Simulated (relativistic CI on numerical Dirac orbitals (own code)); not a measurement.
**Radial parameters of Cn CV**

Computed by Dirac-Coulomb-Breit CI, orbitals from a KLI potential per configuration, model QED, unscaled Slater integrals (own radial code, finite nucleus).

Slater integrals F^k, G^k are unscaled and averaged over j, outside the closed core 1s2; ζ comes from projecting the Hamiltonian with its Breit term on Σ l·s of the shell.

- 2s2 2p4: F^2(2p,2p) = 2.2578e+06, ζ(2p) = 5.9953e+07 cm⁻¹; <r>(2p) = 0.03905, <r^2>(2p) = 0.00193 (bohr units).
- 2s 2p5: G^1(2s,2p) = 2.6385e+06, ζ(2p) = 5.9968e+07 cm⁻¹; <r>(2s) = 0.03956, <r^2>(2s) = 0.001928, <r>(2p) = 0.03906, <r^2>(2p) = 0.001932 (bohr units).
- 2s2 2p3 3s: F^2(2p,2p) = 2.266e+06, ζ(2p) = 6.0401e+07, G^1(2p,3s) = 286990 cm⁻¹; <r>(2p) = 0.03891, <r^2>(2p) = 0.001916, <r>(3s) = 0.09837, <r^2>(3s) = 0.01123 (bohr units).

Averages of the first 10 configurations, taken without configuration mixing, which lowers the lowest level and can move excited configurations by several eV; other configurations of the list can lie among them:

```tsv
Configuration	Parity	States	Average energy above the lowest level (eV)
2s2 2p4	even	15	7433.5
2s 2p5	odd	12	15637.2
2p6	even	1	23956.6
2s2 2p3 3s	odd	40	29925.4
2s2 2p3 3p	even	120	32309.4
2s2 2p3 3d	odd	200	33962.0
2p5 3s	odd	12	46382.6
2s 2p4 3s	even	60	38095.9
2p5 3p	even	36	48737.0
2p5 3d	odd	60	50394.3
```

Timing: the run behind this took 1.1 s of wall time on one thread (processor not recorded).
